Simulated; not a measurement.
The aim was a calculation of C$_{3}$H$_{3}$ (SMILES C#C[CH2]), doublet, geometry from GFN2-xTB with B3LYP/def2-SVP.

Input for the program:
Input:
```yaml
crystal:
  periodic: [false, false, false]
  atoms:
    - {symbol: C, position_ang: [1.30815180, -0.19129891, 0.14654059]}
    - {symbol: C, position_ang: [0.10901014, -0.01594121, 0.01221143]}
    - {symbol: C, position_ang: [-1.22056561, 0.17849066, -0.13672909]}
    - {symbol: H, position_ang: [2.33913641, -0.34206600, 0.26203260]}
    - {symbol: H, position_ang: [-1.59247811, 1.02636034, -0.68281534]}
    - {symbol: H, position_ang: [-1.92623626, -0.51179755, 0.28864513]}
basis:
  gaussian:
  orbitals: def2-SVP
hamiltonian:
  xc: b3lyp
magnetization: {spin_polarized: true, initial_magnetization: 1}
```

Output, abridged:

```
Error: YAML parse error: error: line 11 column 11: `gaussian:` is empty; name the basis at `orbitals`, or remove the key
  --> <input>:11:11
   |
 9 |     - {symbol: H, position_ang: [-1.92623626, -0.51179755, 0.28864513]}
10 | basis:
11 |   gaussian:
   |           ^ `gaussian:` is empty; name the basis at `orbitals`, or remove the key
12 |   orbitals: def2-SVP
13 | hamiltonian:
   |
```

**Question.** Diagnose this run.

**Answer.** The block under gaussian lost its indent. The program stops before any SCF cycle: `Error: YAML parse error: error: line 11 column 11: 'gaussian:' is empty; name the basis at 'orbitals', or remove the key`. Mend: indent orbitals under gaussian.
Input:
```diff
   gaussian:
-  orbitals: def2-SVP
+    orbitals: def2-SVP
 hamiltonian:
```
The mended run converges to -115.91774 Eh.
